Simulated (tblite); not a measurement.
C3H12FNSi2.
Numbering: `[CH3:1][NH:2][Si@@H:3]([F:4])[C@H:5]([CH3:6])[SiH3:7]` (hydrogens: H8, H9, H10 on C1; H11 on N2; H12 on Si3; H13 on C5; H14, H15, H16 on C6; H17, H18, H19 on Si7)

The geometry is computed with GFN2-xTB (gas phase).

**Question.** What internal coordinates does the optimisation give?

**Answer.** 
```
                     bond  length (Å)   order
                    C1–N2       1.446  single
                   N2–Si3       1.710  single
                   Si3–F4       1.617  single
                   Si3–C5       1.893  single
                    C5–C6       1.530  single
                   C5–Si7       1.908  single
     C1–H8, C1–H9, C1–H10       1.091  single
                   N2–H11       1.008  single
                  Si3–H12       1.465  single
                   C5–H13       1.095  single
   C6–H14, C6–H15, C6–H16       1.089  single
Si7–H17, Si7–H18, Si7–H19       1.466  single
```

Bonds in one row agree within 0.01 Å and their mean is given. Orders are formal, as drawn. A selection of angles:
```
      angle  degrees
   N2–C1–H8    110.0
  N2–C1–H10    112.5
   H8–C1–H9    108.8
  H9–C1–H10    108.4
  C1–N2–Si3    123.7
  C1–N2–H11    111.9
 Si3–N2–H11    118.4
  N2–Si3–F4    104.4
  N2–Si3–C5    109.3
 N2–Si3–H12    117.3
  F4–Si3–C5    109.8
 F4–Si3–H12    101.9
 C5–Si3–H12    113.3
  Si3–C5–C6    111.8
 Si3–C5–Si7    113.5
 Si3–C5–H13    105.7
  C6–C5–Si7    111.3
  C6–C5–H13    107.2
 Si7–C5–H13    106.9
  C5–C6–H14    111.2
 H14–C6–H15    107.9
 C5–Si7–H17    110.7
 C5–Si7–H18    109.9
 C5–Si7–H19    108.0
H17–Si7–H18    110.8
H17–Si7–H19    109.2
H18–Si7–H19    108.2
```

Dihedral angles: C1–N2–Si3–F4 50° (synclinal); N2–Si3–C5–C6 70° (synclinal).

Of the pairs four or more bonds apart, F4···H9 is among the closest relative to their van der Waals radii: 2.65 Å, 99 % of the sum of Bondi's values. Si7 (SiH3 silicon) is tetrahedral (angles from 108.0° to 110.8°). Si3 (fluorine-bound silicon) is distorted tetrahedral (angles from 101.9° to 117.3°). N2 (silicon-bound nitrogen) has angles 123.7°, 118.4° and 111.9°, sum 354.0°, 0.19 Å off the plane of its three neighbours.

Point group: C1 (no symmetry element, even within 0.4 Å). Its GFN2-xTB frequencies are all real (lowest 34 cm⁻¹). The numbers are those of one conformer. 3 starts were optimised and ended at 0.00, 0.50 and 0.68 kcal/mol (GFN2-xTB); the lowest of these is shown.

Time: 1.7 s of wall time. Hardware: Arm Neoverse V1, one thread, no GPU (shared host). This is the geometry optimisation.
